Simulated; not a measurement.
`CB(C)[SiH3]` + H–F → `CB(C)F` + SiH₄ at 700 K and 1 bar (cleavage of the B–Si bond).

Isolated molecules relaxed with PBE0-D4/def2-TZVP; ΔE leaves out vibrations. CCSD(T)/CBS is the MP2 limit (def2-TZVPP, def2-QZVPP) plus CCSD(T) − MP2 in def2-TZVPP, frozen cores. This one scheme is used for every species.

```csv
species,CCSD(T)/CBS energy (Eh),H − E (kJ/mol),S (J/(mol·K))
`CB(C)[SiH3]`,-395.38582,351.8,489.8
H–F,-100.39570,45.2,198.5
`CB(C)F`,-204.38401,274.4,410.3
SiH₄,-291.46306,115.5,252.9
```

H − E and S are ideal-gas, rigid-rotor, harmonic terms from PBE0-D4/def2-TZVP, for one conformer and one mirror image of each species. 1 Eh = 2625.50 kJ/mol, R = 8.31446 J/(mol·K).

Problem. By hand: ΔE, ΔH, ΔS and ΔG.

Solution. ΔE = (-204.38401) + (-291.46306) − (-395.38582) − (-100.39570) = -0.06555 Eh = -172.1 kJ/mol. Δ(H − E) = 274.4 + 115.5 − 351.8 − 45.2 = -7.1, so ΔH = -179.2 kJ/mol. ΔS = 410.3 + 252.9 − 489.8 − 198.5 = -25.1 J/(mol·K). ΔG = -179.2 − 700 × (-25.1)/1000 = -161.6 kJ/mol.

Problem. By hand: the equilibrium constant, and the temperature at which ΔG would vanish if ΔH and ΔS stayed fixed.

Solution. log₁₀ K = −ΔG/(RT ln 10) = 12.1. ΔG = 0 at ΔH/ΔS = 7139 K, far beyond where these terms or the molecules hold.

ΔH outweighs TΔS. A doubt of 5 kJ/mol in ΔE shifts log₁₀ K by 0.4 here. Other conformers and mirror images would add mixing entropy, several J/(mol·K) or more a flexible species. Modes under 60 cm⁻¹, often nearly free rotors, make the harmonic entropy too high. These are equilibria of isolated gas molecules and say nothing of rates. Largest T1 diagnostic: 0.011 (customary marks: 0.02 for closed shells, 0.045 for open ones).

Wall times of runs on species here (2 to 13 atoms): PBE0-D4/def2-TZVPP single point (4 runs), 0.15 to 2.2 s each on 2 to 4 threads; MP2/def2-QZVPP single point (2 runs), 10 to 18 s each on 4 threads; PBE0-D4/def2-TZVP relaxation (4 runs), 0.76 to 44 s each on 2 to 4 threads; PBE0-D4/def2-TZVP vibrational analysis (4 runs), 1.2 s to 1.8 min each on 2 to 4 threads. The processor was Arm Neoverse V2 (where recorded). Some hosts were shared with other jobs. The program was a development build.
